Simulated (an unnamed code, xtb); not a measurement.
# Two structures of C2H6BClMg

Structure a is a singlet given by its coordinates and structure b is a singlet given by its coordinates. Both are isolated molecules in the gas phase, relaxed with PBE0-D3(BJ)/def2-SVP.

a (Å):

```yaml
atoms:
  - { symbol: C, position_ang: [-0.8075, 0.3892, 0.8914] }
  - { symbol: C, position_ang: [-1.7268, -0.4515, 0.0226] }
  - { symbol: B, position_ang: [-0.1281, -0.0629, -0.4270] }
  - { symbol: Cl, position_ang: [-1.3677, -2.4132, -3.8178] }
  - { symbol: Mg, position_ang: [-0.9742, -1.2544, -1.9881] }
  - { symbol: H, position_ang: [-0.0480, 0.6861, -1.4029] }
  - { symbol: H, position_ang: [0.6339, -1.0314, -0.4624] }
  - { symbol: H, position_ang: [-1.0969, 1.4370, 1.0023] }
  - { symbol: H, position_ang: [-0.4965, -0.0753, 1.8303] }
  - { symbol: H, position_ang: [-2.6017, 0.0854, -0.3702] }
  - { symbol: H, position_ang: [-2.0029, -1.4231, 0.4560] }
```

Close contacts (Å): C1–C2 1.52, C1–B3 1.55, C2–B3 1.71, C2–Mg5 2.29, B3–Mg5 2.14, Cl4–Mg5 2.20, C1–H8 1.09, C1–H9 1.09, C2–H10 1.10, C2–H11 1.10, B3–H6 1.23, B3–H7 1.23, Mg5–H6 2.23, Mg5–H7 2.23.

b (Å):

```xyz
11

C     1.1259   -0.3617   -1.2149
C     2.1304   -0.6765   -2.0619
B     1.1832   -0.4550    0.3969
Cl    2.0505   -4.6134   -0.5206
Mg    1.6603   -2.4611   -0.2740
H     2.3294   -0.8808    0.7292
H     0.9185    0.5425    1.0272
H     0.1679   -0.0880   -1.6800
H     0.3531   -1.3387    0.7635
H     2.0279   -0.6545   -3.1518
H     3.1432   -0.9026   -1.6883
```

Close contacts (Å): C1–C2 1.35, C1–B3 1.62, C1–Mg5 2.36, C2–Mg5 2.57, B3–Mg5 2.17, Cl4–Mg5 2.20, C1–H8 1.10, C2–H10 1.09, C2–H11 1.10, B3–H6 1.27, B3–H7 1.21, B3–H9 1.27, Mg5–H6 1.99, Mg5–H9 2.01.

Q: Estimate E(b) − E(a) at the level CCSD(T)/def2-SVP + ΔMP2/def2-TZVPP.

A: Too close to call at this level: CCSD(T)/def2-SVP + ΔMP2/def2-TZVPP gives E(b) − E(a) = +0.25 kJ/mol.

How the difference moves with the method:

```csv
level,geometry,E(b) − E(a) (kJ/mol),departure from the last row (kJ/mol),"job, with rough time for the two"
PBE0-D3(BJ)/def2-SVP,PBE0-D3(BJ)/def2-SVP,+29.01,+28.76,"optimisation, 39 s"
HF/def2-SVP,PBE0-D3(BJ)/def2-SVP,−0.48,−0.74,part of the CCSD(T) run
MP2/def2-SVP,PBE0-D3(BJ)/def2-SVP,+21.46,+21.21,part of the CCSD(T) run
CCSD(T)/def2-SVP,PBE0-D3(BJ)/def2-SVP,+7.45,+7.20,single point
CCSD(T)/def2-SVP + ΔMP2/def2-TZVPP,PBE0-D3(BJ)/def2-SVP,+0.25,,"single point, 39 s"
```

The largest departure from CCSD(T)/def2-SVP + ΔMP2/def2-TZVPP is that of PBE0-D3(BJ)/def2-SVP, 28.76 kJ/mol. Levels run at GFN2-xTB geometries aren't shown. The last row adds to CCSD(T) the change of the MP2 difference between the two basis sets, here −7.20 kJ/mol.

With harmonic frequencies from PBE0-D3(BJ)/def2-SVP (ideal gas, rigid rotor, one conformer each, 298.15 K, 1 atm): the zero-point term adds −6.27 kJ/mol; ΔH is −5.48 and ΔG −6.31 kJ/mol.

The correlated steps freeze 9 core orbitals; the last core shell of Mg is correlated, in a basis made for valence electrons. Mirror images aren't counted in ΔG. Programs: unnamed code; the last row on 2 threads of Arm Neoverse V1 on a shared host.

Run times: 12 timed runs behind this (inputs of 11 atoms), on 2 threads of Arm Neoverse V1. The machines were shared with other jobs. The unnamed code was a development build.
